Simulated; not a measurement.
Results of a calculation; reference values are marked as such.
Q: The mean radii <r> (bohr) of the occupied orbitals of an atom or ion are listed with their occupations. Level of theory: non-relativistic Kohn-Sham, TPSS, spin-polarised, spherical densities, point nucleus; meta-GGA in the generalised Kohn-Sham scheme (a radial shooting solver on a logarithmic mesh with Libxc functionals).

| orbital | occ. | <r> |
|---|---|---|
| 1s down | 1 | 0.01452 |
| 1s up | 1 | 0.01452 |
| 2s up | 1 | 0.06052 |
| 2s down | 1 | 0.06052 |
| 2p up | 3 | 0.05097 |
| 2p down | 3 | 0.05097 |
| 3s up | 1 | 0.1492 |
| 3s down | 1 | 0.1492 |
| 3p up | 3 | 0.1411 |
| 3p down | 3 | 0.1411 |
| 3d up | 5 | 0.1217 |
| 3d down | 5 | 0.1217 |
| 4s up | 1 | 0.3113 |
| 4s down | 1 | 0.3112 |
| 4p up | 3 | 0.3089 |
| 4p down | 3 | 0.3088 |
| 4d up | 5 | 0.3011 |
| 4d down | 5 | 0.3010 |
| 4f up | 7 | 0.2807 |
| 4f down | 7 | 0.2807 |
| 5s up | 1 | 0.6147 |
| 5s down | 1 | 0.6137 |
| 5p up | 3 | 0.6312 |
| 5p down | 3 | 0.6303 |
| 5d up | 5 | 0.6706 |
| 5d down | 5 | 0.6704 |
| 5f up | 7 | 0.7687 |
| 6s up | 1 | 1.201 |
| 6s down | 1 | 1.213 |
| 6p up | 3 | 1.268 |
| 6p down | 3 | 1.281 |

Name the element and its charge. Open shells, if any, are filled with parallel spins first.

A: Z = 104, rutherfordium, charge +11: Rf11+ in [Rn] 5f7. The 1s radius gives Z: for a bare nucleus <r> = 1.5/Z, 0.01442 bohr for Z = 104, and screening makes it slightly larger (0.01452 here). The occupations add up to 93, and the charge is Z minus that.

Timing: the run behind this took 0.22 s on one thread (processor not recorded).
